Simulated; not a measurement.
`[SeH][SiH]1BO1` + `[GeH3][CH]1CO1` → `[GeH3][SiH]1BO1` + `[SeH]C1CO1`  (redistribution)

Program: an electronic-structure code. Geometries: PBE0-D4/def2-TZVP. ΔE: electronic, gas phase. CCSD(T)/CBS adds triple-zeta CCSD(T) − MP2 to the extrapolated MP2 energy (def2 sets, frozen cores). Functionals use def2-TZVPP. B3LYP here is the variant with VWN-RPA as its local correlation; programs differ in this. For Ge, Se outer-core shells are correlated without core-valence functions, which leaves a few kJ/mol of doubt a bond. Scalar relativity is left out up to krypton. One conformer a species, not always the lowest.

`[SeH][SiH]1BO1`:

Z-matrix (Å, degrees):
```
Si
B 1 1.896
O 1 1.752 2 42.9
Se 1 2.255 2 124.1 3 -92.6
H 1 1.479 2 125.6 3 80.1
H 2 1.189 1 165.4 3 178.1
H 4 1.470 1 93.6 2 148.0
```

`[GeH3][CH]1CO1`:

```xyz
10

Ge   -0.153    0.613    1.333
C     0.017   -0.689   -0.115
C     0.078   -0.267   -1.516
O     1.250   -0.664   -0.836
H    -1.621    0.694    1.786
H     0.719    0.190    2.525
H     0.309    1.979    0.804
H    -0.354   -1.696    0.074
H     0.017    0.791   -1.765
H    -0.261   -0.950   -2.291
```

`[GeH3][SiH]1BO1`:

Cartesian coordinates in Å:
```
Ge 0.586 0.719 1.379
Si -0.510 -0.703 -0.173
B -0.834 -0.297 -2.007
O 0.362 -0.811 -1.706
H 1.897 0.092 1.883
H 0.894 2.067 0.711
H -0.336 0.958 2.586
H -0.746 -2.068 0.368
H -1.312 0.044 -3.041
```

`[SeH]C1CO1`:

Cartesian coordinates in Å:
```
Se 1.281 0.363 1.466
C -0.318 0.132 0.393
C -0.245 0.035 -1.060
O -0.626 1.241 -0.405
H 1.374 -1.061 1.815
H -1.154 -0.304 0.932
H -1.044 -0.461 -1.605
H 0.731 0.055 -1.536
```

```tsv
level	ΔE (kcal/mol)
r2SCAN-D4	17.0
B2PLYP	17.4
PBE0	16.4
B3LYP	16.4
HF/def2-TZVPP	19.1
MP2/def2-TZVPP	19.1
SCS-MP2/def2-QZVPP	19.1
CCSD/CBS(def2)	18.7
```

Q: What does CCSD(T)/CBS give? (Estimate.)

A: Computed: +18.4 kcal/mol. The listed levels differ from it by -1.4, -1.0, -2.0, -2.0, 0.7, 0.7, 0.7, 0.3 kcal/mol.

Largest T1 diagnostic among the species: 0.015.

From PBE to PBE0 (25 % exact exchange), in def2-TZVPP and without D4, ΔE moves by +1.3 kcal/mol.

CCSD(T)/CBS has its own doubt, a few kJ/mol and more with outer-core shells, so smaller differences from it don't rank the levels.

Wall times of runs on species here (7 to 10 atoms): PBE0-D4/def2-TZVPP single point (4 runs), 0.95 to 3.2 s each; r2SCAN-D4/def2-TZVPP single point (4 runs), 1.4 to 5.5 s each; MP2/def2-QZVPP single point (4 runs), 6 to 19 s each; PBE0-D4/def2-TZVP relaxation (4 runs), 13 to 39 s each; CCSD(T)/def2-TZVPP single point (4 runs), 24 to 83 s each; PBE0-D4/def2-TZVP vibrational analysis (3 runs), 37 s to 1.8 min each. They ran on 2 to 4 threads of various AMD EPYC, Arm Neoverse and Intel Xeon processors. The hosts were shared, and the program was a development build.
